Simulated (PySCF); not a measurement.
Isomers of CH4B2O. Gas-phase values, no solvent. One relaxed conformer stands for each flexible species; it need not be the lowest. Strings in code marks are SMILES.

The brightest of the four lowest singlets (TDA) from two functionals at the same geometries (B3LYP-D3(BJ)/def2-TZVP), both in PySCF: PBE-D3(BJ)/def2-TZVP and B3LYP-D3(BJ)/def2-TZVP. B3LYP has the VWN-RPA correlation part, as in Gaussian. All species were run as closed-shell singlets. For `B=BOC` this may not be the ground state, since the parent HB=BH is a ground-state triplet. Excitations are Tamm–Dancoff values on a coarser integration grid. The brightest state was picked for each functional by itself, so the two columns may hold states of different character. The basis has no diffuse functions, so Rydberg states are missing or too high.

```csv
species,PBE-D3(BJ)/def2-TZVP (eV),B3LYP-D3(BJ)/def2-TZVP (eV)
`CBB=O`,5.59,6.14
`OBB=C`,5.22,5.36
`B=BOC`,4.79,5.31
`C(/OB)=B\[H]`,3.98,4.42
`BOB=C`,3.65,4.05
`BB1OC1`,4.28,4.58
```

Over these rows, drawn at random from the members with no instability flagged (it was tested for open shells, ions and some series alone), PBE minus B3LYP-D3(BJ): mean -0.39 eV, from -0.55 eV to -0.14 eV.
